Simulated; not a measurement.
Other settings, tried on Cu(NH3)(SMe) (CH₆CuNS).

```yaml
crystal:
  periodic: [false, false, false]
  atoms:
    - {symbol: Cu, position_ang: [0.303715, -0.714604, 0.377257]}
    - {symbol: N, position_ang: [0.327569, -0.759985, 2.338283]}
    - {symbol: H, position_ang: [-0.608041, -0.688935, 2.741385]}
    - {symbol: H, position_ang: [0.880715, -0.000888, 2.739150]}
    - {symbol: H, position_ang: [0.731085, -1.631778, 2.685380]}
    - {symbol: S, position_ang: [0.316176, -0.755705, -1.758703]}
    - {symbol: C, position_ang: [-0.377270, 0.877713, -2.191736]}
    - {symbol: H, position_ang: [-1.404267, 1.013061, -1.818548]}
    - {symbol: H, position_ang: [-0.410901, 0.950580, -3.289803]}
    - {symbol: H, position_ang: [0.241220, 1.710531, -1.822663]}
basis:
  gaussian: {orbitals: def2-SVPD}
hamiltonian: {xc: {name: PBE0}, dispersion: d4}
scf: {omitted_lower_state_checks: [starts]}
output: {forces: true}
```

```sh
$ dft run in.yaml --threads 4 --pin off --events-out ev --progress --plain --max-ram 3916MiB
```

Output, abridged:

```
Functional definition: PBE0
1478 factors; integrals over basis functions are off by at most 1.3e-3 eV
mean field evaluation 1: about -58069.6663 eV, gradient 6.5e1 eV
mean field evaluation 2: about -57927.3709 eV, gradient 3.1e2 eV
mean field evaluation 4: about -58077.7851 eV, gradient 1.4e1 eV
mean field evaluation 8: about -58078.1421 eV, gradient 4.8e-1 eV
mean field evaluation 16: about -58078.1427 eV, gradient 1.9e-4 eV
mean field -58078.14269560 eV, -2134.3323772842 hartree, gradient 3.7e-5 eV, S^2 0.000000; 0 other end points of the search recorded, 0 dependent functions left out
reference -58078.14274153 eV, -2134.3323789722 hartree; 32, 32 occupied and 117, 117 virtual orbitals, 1478 factors
Total energy: -58078.29811776 eV, -2134.3380889433 hartree
Atom 0 at     0.303715    -0.714604     0.377257 Å, force     0.010684    -0.025303     0.047390 eV/Å
Atom 1 at     0.327569    -0.759985     2.338283 Å, force    -0.002009     0.004603     0.170276 eV/Å
Atom 2 at    -0.608041    -0.688935     2.741385 Å, force     0.062576    -0.005858    -0.063751 eV/Å
Atom 3 at     0.880715    -0.000888     2.739150 Å, force    -0.036094    -0.051627    -0.063657 eV/Å
Atom 4 at     0.731085    -1.631778     2.685380 Å, force    -0.026767     0.058298    -0.061815 eV/Å
Atom 5 at     0.316176    -0.755705    -1.758703 Å, force    -0.001071     0.002836     0.021540 eV/Å
Atom 6 at    -0.377270     0.877713    -2.191736 Å, force    -0.062911     0.148327    -0.101262 eV/Å
Atom 7 at    -1.404267     1.013061    -1.818548 Å, force     0.067795    -0.043465    -0.004117 eV/Å
Atom 8 at    -0.410901     0.950580    -3.289803 Å, force     0.003845    -0.008647     0.059227 eV/Å
Atom 9 at     0.241220     1.710531    -1.822663 Å, force    -0.016048    -0.079164    -0.003831 eV/Å
Dipole moment:    -0.068917     0.172279     1.726688 e Å
Checks for a lower state left out: starts
```

It took 2.9 s on 4 threads of Intel Xeon Platinum 8259CL on a shared host.
